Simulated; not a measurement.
The protactinium ion Pa+ inside a hard spherical wall (all orbitals vanish at R), configuration held at [Rn] 5f2 7s2 and not refilled when levels cross. All-electron calculation, scalar-relativistic Kohn-Sham, PBE, spin-polarised, spherical densities, finite nucleus; open shells are filled with parallel spins first (spin-orbit coupling, left out, can overturn this in heavy ions); Fermi nuclear charge, rms radius 5.6995 fm. Program: a radial shooting solver on a logarithmic mesh with Libxc functionals. Eigenvalues in eV for spin up, with the zero of energy where the potential of the charges vanishes at infinity; a dash marks a level that is unbound or too diffuse for the functional's potential to be trusted. A positive occupied level is held by the wall or, in an anion where self-interaction has pushed it up, behind a barrier. The pressure on the wall is -dE/dV.

R (bohr)	E (hartree)	kinetic (hartree)	e(6s)	e(6p)	e(5f)	e(7s)	e(6d, empty)	e(7p, empty)	pressure (GPa)
free	-27190.4091	31795.124	-53.394	-29.979	-9.980	-9.831	-8.835	-5.751	0
20	-27190.4091	31795.124	-53.394	-29.979	-9.980	-9.831	-8.835	-5.751	< 0.0001
15	-27190.4091	31795.124	-53.394	-29.979	-9.980	-9.831	-8.835	-5.751	< 0.0001
12	-27190.4091	31795.124	-53.391	-29.977	-9.978	-9.830	-8.833	-5.738	0.000646
10	-27190.4087	31795.130	-53.366	-29.953	-9.953	-9.809	-8.811	-5.653	0.0153
8	-27190.4024	31795.191	-53.157	-29.752	-9.749	-9.609	-8.631	-5.114	0.314
7	-27190.3857	31795.317	-52.799	-29.411	-9.397	-9.198	-8.305	-4.210	1.37
6	-27190.3310	31795.651	-52.032	-28.695	-8.640	-8.093	-7.540	-2.065	6.06
4	-27189.4469	31799.896	-46.612	-23.613	-2.863	4.764	-0.352	18.082	197
3.5	-27188.4051	31804.528	-42.560	-19.407	1.782	17.102	6.105	35.020	588
2	-27159.2124	31909.934	21.777	62.604	63.729	231.58	121.88	287.03	41000

Cost: 11 timed runs behind this took 0.3 to 0.35 s of wall time each (median 0.33 s), on one thread (processor not recorded).
